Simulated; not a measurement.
All-electron atom: Th3+ in [Rn] 5f1. All-electron calculation, scalar-relativistic Kohn-Sham, BLYP, spin-polarised, spherical densities, point nucleus; open shells are filled with parallel spins first (spin-orbit coupling, left out, can overturn this in heavy ions). Program: a radial shooting solver on a logarithmic mesh with Libxc functionals.

Radial electron density D(r) = 4 pi r^2 rho(r):

r (bohr)  D(r) (e/bohr)   spin D(r)
0.001801          41.62  -0.0000248
0.002421          57.98  -0.0000337
0.003255          77.67  -0.0000436
0.004377          98.79  -0.0000532
0.005884          117.4  -0.0000603
0.007848          128.0  -0.0000650
0.01055           127.3  -0.0000746
0.01419           118.1   -0.000112
0.01907           114.1   -0.000217
0.02564           130.9   -0.000425
0.03448           163.0   -0.000726
0.04598           175.1    -0.00104
0.06182           151.6   -0.000851
0.08312           140.3     0.00331
0.1117            165.4      0.0228
0.1502            149.0      0.0713
0.202             103.1       0.132
0.2694            114.6       0.139
0.3622            105.2      0.0536
0.487             54.44    -0.00137
0.6547            37.25       0.183
0.8803            27.31       0.542
1.174             14.35       0.712
1.579             8.737       0.571
2.122             4.444       0.291
2.853             1.127      0.0941
3.836            0.1190      0.0186
5.158          0.004530     0.00175

D(r) has 4 maxima, at r = 0.00892, 0.0435, 0.122, 0.304 bohr, and minima at 0.0179, 0.0773, 0.215 bohr, inside which lie 1.85, 10.89, 30.02 electrons.

Time and hardware: the calculation behind this needed 0.47 s of wall time on one thread (processor not recorded).
